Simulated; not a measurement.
C2H6F2GeO, SMILES `CC[O][GeH]([F])[F]`, relaxed with RKS PBE0-D4/def2-TZVP in the Gaussian-basis code of the program from a PBE-D4/def2-SVP geometry. The force threshold is 0.005 eV/Å; the program also tests the step.

Charge 0, multiplicity 1.

Start:

```xyz
12

C     0.706    0.660    1.729
C     0.477    0.536    0.233
O    -0.657   -0.321    0.020
Ge   -1.069   -0.912   -1.594
F     0.418   -1.282   -2.436
F    -1.893   -2.420   -1.330
H     1.568    1.327    1.934
H     0.913   -0.332    2.176
H    -0.190    1.083    2.226
H     1.378    0.116   -0.268
H     0.292    1.543   -0.213
H    -1.941    0.002   -2.478
```

```json
{"step": "1", "energy (eV)": "-66160.6853", "largest force (eV/Å)": "0.723", "largest move (Å)": "0.000"}
{"step": "2", "energy (eV)": "-66160.7415", "largest force (eV/Å)": "0.318", "largest move (Å)": "0.032"}
{"step": "3", "energy (eV)": "-66160.7498", "largest force (eV/Å)": "0.026", "largest move (Å)": "0.014"}
{"step": "4", "energy (eV)": "-66160.7501", "largest force (eV/Å)": "0.019", "largest move (Å)": "0.009"}
{"step": "5", "energy (eV)": "-66160.7504", "largest force (eV/Å)": "0.016", "largest move (Å)": "0.022"}
{"step": "6", "energy (eV)": "-66160.7506", "largest force (eV/Å)": "0.027", "largest move (Å)": "0.025"}
{"step": "7", "energy (eV)": "-66160.7511", "largest force (eV/Å)": "0.055", "largest move (Å)": "0.059"}
{"step": "8", "energy (eV)": "-66160.7514", "largest force (eV/Å)": "0.043", "largest move (Å)": "0.006"}
{"step": "9", "energy (eV)": "-66160.7515", "largest force (eV/Å)": "0.036", "largest move (Å)": "0.015"}
{"step": "10", "energy (eV)": "-66160.7519", "largest force (eV/Å)": "0.024", "largest move (Å)": "0.058"}
{"step": "11", "energy (eV)": "-66160.7520", "largest force (eV/Å)": "0.014", "largest move (Å)": "0.015"}
{"step": "12", "energy (eV)": "-66160.7520", "largest force (eV/Å)": "0.007", "largest move (Å)": "0.010"}
{"step": "13", "energy (eV)": "-66160.7520", "largest force (eV/Å)": "0.004", "largest move (Å)": "0.006"}
```

End:

```xyz
12

C     0.693    0.677    1.715
C     0.483    0.505    0.233
O    -0.538   -0.471    0.035
Ge   -1.037   -0.917   -1.571
F     0.353   -1.403   -2.467
F    -1.994   -2.323   -1.368
H     1.472    1.419    1.902
H     0.997   -0.268    2.168
H    -0.228    1.010    2.198
H     1.410    0.179   -0.251
H     0.187    1.461   -0.220
H    -1.798    0.131   -2.374
```

Hardware: 2 threads of an AMD EPYC 7R13 on a shared host and a share of an NVIDIA H100 80 GB. Wall time 35 s, peak host memory 0.91 GiB.
